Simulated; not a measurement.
Results of a calculation; reference values are marked as such.
Species: No71+. Configuration: [Ar] 3d10 4s2 5s1 (not the ground configuration).

Code: a radial shooting solver on a logarithmic mesh with Libxc functionals. Model: scalar-relativistic Kohn-Sham, PBE, spin-polarised, spherical densities, finite nucleus; open shells are filled with parallel spins first (spin-orbit coupling, left out, can overturn this in heavy ions); Fermi nuclear charge, rms radius 5.9 fm (estimated from 0.836 A^(1/3) + 0.57 fm).

Energy parts (eV):
part                       energy
total                  -863537.57
kinetic                1095347.19
electron-nucleus      -2071683.24
Hartree                 123035.90
exchange-correlation    -10237.43

Orbitals (lengths in bohr, moments of r in powers of bohr; r(max) is where P^2 peaks):
| orbital | occ. | eigenvalue (eV) | <r^2> | <r> | r(max) |
|---|---|---|---|---|---|
| 1s up | 1 | -154848.6 | 0.0001927 | 0.01161 | 0.006633 |
| 1s down | 1 | -154847.6 | 0.0001927 | 0.01161 | 0.006633 |
| 2s up | 1 | -34037.60 | 0.002826 | 0.04860 | 0.04080 |
| 2s down | 1 | -34036.94 | 0.002826 | 0.04860 | 0.04080 |
| 2p up | 3 | -28084.57 | 0.002689 | 0.04678 | 0.03606 |
| 2p down | 3 | -28083.95 | 0.002689 | 0.04678 | 0.03606 |
| 3s up | 1 | -12185.72 | 0.01761 | 0.1240 | 0.1155 |
| 3s down | 1 | -12184.86 | 0.01760 | 0.1239 | 0.1155 |
| 3p up | 3 | -10544.21 | 0.01948 | 0.1296 | 0.1204 |
| 3p down | 3 | -10543.29 | 0.01948 | 0.1296 | 0.1204 |
| 3d up | 5 | -9401.572 | 0.01612 | 0.1179 | 0.09851 |
| 3d down | 5 | -9400.725 | 0.01612 | 0.1179 | 0.09851 |
| 4s up | 1 | -6034.138 | 0.06722 | 0.2442 | 0.2425 |
| 4s down | 1 | -6031.249 | 0.06715 | 0.2441 | 0.2425 |
| 5s up | 1 | -3599.317 | 0.1856 | 0.4070 | 0.4237 |
| 5s down | 0 | -3587.742 | 0.1851 | 0.4064 | 0.4232 |

The highest occupied level is 5s up at -3599.3 eV. The density falls to 0.001 e/bohr^3 at r = 0.86 bohr. Summed over all electrons, <r^2> = 0.6554 bohr^2, which gives a Langevin (diamagnetic) susceptibility term of -0.519 x 10^-6 cm^3/mol. The spin density at the nucleus is 44334 e/bohr^3 (1s 129, 2s 36, 3s -2, 4s -75, 5s 44246). Spin moment in Bohr magnetons: 1.

Time and hardware: the run behind this took 0.22 s of wall time on one thread (processor not recorded).
